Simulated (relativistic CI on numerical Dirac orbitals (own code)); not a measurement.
**At+: computed level list**

These numbers are calculated, not measured: Dirac-Coulomb-Breit CI, orbitals from a KLI potential per configuration, QED by a radiative potential, valence Slater integrals scaled by 0.85, P86 correlation energy added to each configuration (own radial code, finite nucleus).

Configurations in the expansion (outside the closed core [Xe] 4f14 5d10): 6s2 6p4, 6s2 6p3 6d, 6s 6p5, 6s2 6p3 7s, 6s2 6p3 7p, 6s2 6p3 8s, 6p6, 6s2 6p3 7d, 6s2 6p3 8p, 6s2 6p3 5f, 6s2 6p3 6f, 6s 6p4 6d, 6s2 6p3 8d, 6s2 6p3 5g, 6s2 6p2 6d2, 6s2 6p 6d3, 6s2 6p 6d2 7s, 6s2 6p 6d2 7p, 6s2 6p 6d2 8s, 6s2 6p 6d2 7d. Double excitations out of closed p, d and f shells are left out; levels of such configurations are missing from the list, as are those of other unlisted configurations, and high levels can miss mixing partners. These lack a partner that the ground configuration has and come out too high: 6s2 6p3 8p, 6s2 6p3 5f, 6s2 6p3 6f, 6s 6p4 6d, 6s2 6p3 8d.

The lowest level is 6s2 6p4 3P_2, with 77 % of that term; Hund's rules for 6s2 6p4 give 3P with J = 2, in agreement.

```
No.  Configuration  Term  J  E (cm⁻¹)   %  Next component (%)  Landé g
  1        6s2 6p4    3P  2       0.0  77               21 1D    1.391
  2        6s2 6p4    3P  0    8868.8  51               47 1S         
  3        6s2 6p4    3P  1   24036.9  98      1 6s 6p4 6d 3P    1.502
  4        6s2 6p4    1D  2   30167.6  77               21 3P    1.110
  5        6s2 6p4    1S  0   59375.8  50               47 3P         
  6    6p3(4S°) 7s   5S°  2   73292.6  49              34 3P°    1.678
  7    6p3(4S°) 7s   3S°  1   75617.4  37              22 1P°    1.325
  8    6p3(2P°) 6d   3D°  2   83478.1  30              27 5D°    1.113
  9    6p3(4S°) 6d   5D°  3   84211.5  45              22 3D°    1.302
 10    6p3(4S°) 6d   5D°  4   84694.4  51              34 3F°    1.345
 11    6p3(4S°) 6d   5D°  1   84779.0  50              23 3P°    1.326
 12    6p3(4S°) 6d   5D°  0   85316.6  55              37 3P°         
 13    6p3(4S°) 6d   3D°  2   86026.5  31              27 3P°    1.305
 14    6p3(4S°) 7p    5P  1   90685.4  33               29 3P    1.627
 15    6p3(4S°) 7p    5P  2   90994.6  32               27 3P    1.397
 16    6p3(4S°) 6d   3D°  3   93129.1  37              21 1F°    1.134
 17    6p3(4S°) 6d   3D°  1   93385.5  49              14 1P°    0.963
 18    6p3(4S°) 7p    5P  3   94338.8  48               35 3D    1.445
 19    6p3(4S°) 7p    3P  1   94769.0  42               17 3S    1.585
 20    6p3(4S°) 7p    3P  2   96213.2  46               18 1D    1.355
 21    6p3(4S°) 7s   5S°  2   96683.9  39              38 3D°    1.494
 22    6p3(4S°) 7p    3P  0   98262.1  78               20 1S         
 23    6p3(2D°) 7s   3D°  1   99440.7  48              34 3S°    1.142
 24    6p3(2D°) 7s   3D°  3  103266.2  95    1 6s2 6p3 6d 3D°    1.329
 25    6p3(2D°) 7s   1D°  2  104133.5  25   23 6s2 6p3 6d 5D°    1.309
 26    6p3(2D°) 7s   1D°  2  105464.8  33              23 3D°    1.175
 27    6p3(2D°) 6d   3D°  1  105607.3  29              26 1P°    1.039
 28    6p3(2D°) 6d   3P°  0  107277.4  27              25 5D°         
 29    6p3(2D°) 6d   3F°  3  107349.3  39              32 5D°    1.276
 30    6p3(4S°) 6d   5D°  4  108145.0  36              34 3G°    1.229
 31    6p3(2D°) 6d   3F°  2  108355.3  35              25 3D°    1.122
 32    6p3(2P°) 7s   3P°  1  109240.5  28   17 6s2 6p3 6d 3P°    1.309
 33    6p3(4S°) 8s   5S°  2  109986.1  38              27 3P°    1.548
 34    6p3(4S°) 6d   3D°  3  110042.0  44              40 3G°    1.083
 35    6p3(4S°) 8s   3S°  1  110418.8  25   18 6s2 6p3 6d 3D°    1.163
 36    6p3(2P°) 7s   3P°  0  110644.8  48   39 6s2 6p3 6d 1S°         
 37    6p3(2D°) 6d   3D°  1  111845.6  31              11 3P°    1.052
 38    6p3(4S°) 7d   3D°  2  113191.3  31              23 5D°    1.138
 39    6p3(2D°) 6d   3F°  4  113252.6  68   12 6s2 6p3 7d 5D°    1.261
 40    6p3(4S°) 7d   5D°  3  113461.1  29              19 3D°    1.279
 41    6p3(4S°) 7d   5D°  1  113549.0  28              18 3P°    1.338
 42    6p3(4S°) 7d   3D°  2  113902.1  30              16 3P°    1.228
 43    6p3(4S°) 7p    5P  1  114037.4  31               25 3D    1.466
 44    6p3(4S°) 7d   5D°  0  114039.4  40              38 3P°         
 45    6p3(4S°) 7d   3D°  3  114343.0  26   16 6s2 6p3 6d 3D°    1.180
 46    6p3(4S°) 7d   5D°  4  114910.4  34   28 6s2 6p3 6d 3F°    1.309
 47    6p3(2D°) 6d   3G°  5  114913.6  99                        1.200
 48    6p3(2D°) 7p    3F  2  114998.6  32               18 5P    1.157
 49    6p3(4S°) 5f    3F  3  115893.9  33               27 5F    1.047
 50    6p3(2D°) 6d   1G°  4  115978.5  60              37 3G°    1.026
 51    6p3(4S°) 5f    5F  4  116043.2  46               27 3F    1.235
 52    6p3(4S°) 5f    3F  3  116316.7  37               20 3D    1.170
 53    6p3(4S°) 5f    5F  5  116511.8  48               36 3G    1.267
 54    6p3(4S°) 5f    5F  2  116690.8  38               23 3F    0.985
 55    6p3(4S°) 5f    5F  1  116930.7  46               37 3D    0.408
 56    6p3(2D°) 6d   3P°  1  117039.0  24   14 6s2 6p3 7d 5D°    1.302
 57    6p3(4S°) 5f    3F  4  117155.6  49               23 1G    1.101
 58    6p3(2P°) 8p    3P  1  117170.7  29               29 5P    1.534
 59    6p3(4S°) 5f    3F  2  117319.7  34               16 1D    1.031
 60    6p3(4S°) 8p    5P  2  117401.9  25               22 3P    1.354
 61    6p3(4S°) 7d   3D°  1  117893.9  45   16 6s2 6p3 6d 3D°    0.806
 62    6p3(4S°) 7p    5P  3  117973.2  29               23 3F    1.336
 63    6p3(2D°) 6d   3P°  0  118019.7  44   26 6s2 6p3 7s 3P°         
 64    6p3(4S°) 7p    3P  2  118081.6  28               22 3D    1.262
 65    6p3(2D°) 7p    3P  0  118156.9  79    12 6s2 6p3 8p 3P         
 66    6p3(4S°) 8p    5P  3  118815.1  37               29 3D    1.410
 67    6p3(4S°) 8p    3P  1  118833.7  41               18 3S    1.634
 68    6p3(2D°) 6d   3D°  2  119241.9  52               9 1D°    1.122
 69    6p3(4S°) 8p    3P  2  119433.2  44               16 1D    1.351
 70    6p3(4S°) 7p    3P  1  120381.7  41               29 3D    1.187
```

Energies count from the lowest computed level; ° marks odd parity. Percentages are summed over parent terms; the parents shown are those of the largest component, closed shells are left out there.

The mean weight of the leading LS term, summed over parents, in these 70 levels is 43 %, and that of the leading jj configuration (from the same eigenvectors) 75 %, so jj coupling describes them better and the LS labels are nominal.

Correlation outside the listed configurations is missing or only estimated: errors of thousands of cm⁻¹ between configurations and terms are usual at this charge. Rates and lifetimes follow the computed energies and can be off by large factors. The fine structure of a lone outer electron comes out too small, for d and f at times inverted, and misplaced configurations move strength between like terms.

LS names give the leading component of a level, which can be under half, so a name can repeat, a term be missing and a line seem to break the LS rules.

Run time: the run behind this took 4.4 s of wall time on one thread of Intel Xeon Platinum 8375C (Ice Lake). The host was shared with other jobs, which can slow a run.
